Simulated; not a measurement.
input.yaml

```yaml
crystal:
  periodic: [false, false, false]
  atoms:
    - { symbol: W, position_ang: [0.0, 0.0, 0.0] }
    - { symbol: Cl, position_ang: [0.0, 0.0, 2.64] }
    - { symbol: H, position_ang: [1.72, 0.0, 0.0] }
    - { symbol: F, position_ang: [0.0, 1.85, 0.0] }
    - { symbol: H, position_ang: [-1.72, 0.0, 0.0] }
    - { symbol: H, position_ang: [0.0, -1.72, 0.0] }
    - { symbol: F, position_ang: [0.0, 0.0, -1.85] }
    - { symbol: H, position_ang: [0.0, 0.0, 4.31] }
magnetization:
  spin_polarized: true
  initial_magnetization: 1
basis:
  gaussian: { orbitals: def2-SVP }
hamiltonian:
  xc: b3lyp
relax:
  f_tol: 0.15
  max_steps: 25
  restrain:
    - { distance: [1, 7], at: 2.57, k: 30.0 }
    - { distance: [0, 1], at: 2.39, k: 30.0 }
output:
  orbitals: {}
```

Command:

```bash
$ dft run input.yaml --threads 4 --pin off --max-ram 5120MiB --backend cpu --events-out ev --progress --plain --runs-dir out
```

Hardware: 4 threads of Arm Neoverse V2, on a shared host.

Problem. Roughly how long does this run take, and how much memory?

Solution. 58 s, with a peak of 0.4 GiB, for 15 ionic steps.
